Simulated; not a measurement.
The numbers below are computed, except where a source is named.
Removal energies from the radium ion Ra11+, [Xe] 4f14 5d9, by Delta-SCF beside the eigenvalue of the level emptied. Level of theory: scalar-relativistic Kohn-Sham, LDA (Slater exchange, Perdew-Wang correlation), spin-polarised, spherical densities, finite nucleus; Fermi nuclear charge, rms radius of each element as measured or else 0.836 A^(1/3) + 0.57 fm (a radial shooting solver on a logarithmic mesh with Libxc functionals). Open shells are filled with parallel spins first.

| removed from | final configuration | Delta-SCF (eV) | -eigenvalue (eV) |
|---|---|---|---|
| 5d | [Xe] 4f14 5d8 | 231.08 | 219.93 |
| 5p | [Kr] 4d10 4f14 5s2 5p5 5d9 | 326.10 | 313.69 |
| 5s | [Kr] 4d10 4f14 5s1 5p6 5d9 | 411.43 | 397.97 |
| 4f | [Xe] 4f13 5d9 | 454.37 | 432.73 |

Run times: 5 timed runs behind this needed 0.4 to 0.48 s of wall time each (median 0.41 s), on one thread (processor not recorded).
